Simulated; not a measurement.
An input meant for Cd₂F₂⁺ (charge 1, doublet).

```yaml
crystal:
  periodic: [false, false, false]
  atoms:
    - {symbol: Cd, position_ang: [0.781482, -0.739794, -0.019559]}
    - {symbol: Cd, position_ang: [-2.264184, 2.149232, 0.061995]}
    - {symbol: F, position_ang: [-0.666469, 0.650224, 0.033612]}
    - {symbol: F, position_ang: [2.149181, -2.059662, -0.076058]}
basis:
  gaussian: {orbitals: def2-SVP}
total_charge: 1
magnetization: {spin_polarized: true, initial_magnetization: 1}
hamiltonian: {xc: {name: PBE0-DH}}
kpoints: {mp_grid: {grid: [2, 2, 2]}}
```

```sh
$ dft run in.yaml --threads 4 --pin off --events-out ev --progress --plain --max-ram 3916MiB
```

It prints (some lines left out):

```
Error: invalid value for `basis.gaussian`: such a run doesn't read kpoints; remove what it names
```

In this input the input holds a key that doesn't belong there. The program refused the input.

Run time: the run behind this (4 atoms in its input) lasted 0.05 s of wall time on 4 threads of Arm Neoverse V1. The host was shared, and the program was a development build.
